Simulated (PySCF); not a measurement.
CH7GaO3 (SMILES O.[CH3][Ga]([OH])[OH]), singlet, geometry from GFN2-xTB (such geometries of metal compounds can be far from the true shape), atoms displaced at random by about 0.08 Å a coordinate; DF-TPSS/STO-3G, gradient run with PySCF.

Here is a job for PySCF.
```python
from pyscf import gto, scf, dft

mol = gto.Mole()
mol.atom = '''
    Ga    0.12475593   -0.15586018   -0.11063931
    C     1.67106799    1.40449634   -0.53440504
    H     2.22395740    1.01624663   -1.27520077
    H     2.13191668    1.50191823    0.16472544
    H     1.09635252    2.32708926   -0.88307833
    O     0.13353119   -1.56467483    0.87636410
    H     1.13921219   -2.04767768    0.77951396
    O    -1.36303473   -0.28815844   -1.27776492
    H    -1.11687713   -0.31209279   -2.16457689
    O    -1.07260987    0.67360675    1.53099071
    H    -1.09230237   -0.21781237    1.84413713
    H    -2.03597025    0.64276769    0.88097180
'''
mol.basis = 'sto-3g'
mol.verbose = 3
mol.build()

mf = dft.RKS(mol)
mf.xc = 'tpss'
mf = mf.density_fit(auxbasis='def2-universal-jkfit')
mf.kernel()
g = mf.nuc_grad_method()
g.auxbasis_response = False
grad = g.kernel()
```

What the program printed (banner, timings and long lists left out):

```
SCF not converged.
SCF energy = -2166.53383476456
--------------- DFRKS gradients ---------------
         x                y                z
0 Ga    -0.0320068922     0.0165306205     0.0276076082
1 C     0.3386655133     0.0325626690     0.2803268031
2 H    -0.0497818878     0.0326100864     0.0745810841
3 H    -0.2222428412    -0.0575299946    -0.3500233556
4 H    -0.0241292683     0.0229484736    -0.0124162497
5 O    -0.0382838642    -0.0096014442     0.0311781832
6 H     0.0579060287    -0.0345730507    -0.0095106150
7 O     0.0203323916    -0.0066767916    -0.1801718914
8 H    -0.0485642751    -0.0045121717     0.1235600242
9 O     0.0560299825    -0.1014017999     0.1027990008
10 H     0.0060467254     0.1095395383    -0.0472087108
11 H    -0.0595321778    -0.0028708861    -0.0462035999
----------------------------------------------
```

The run did not converge; its last values are not results.
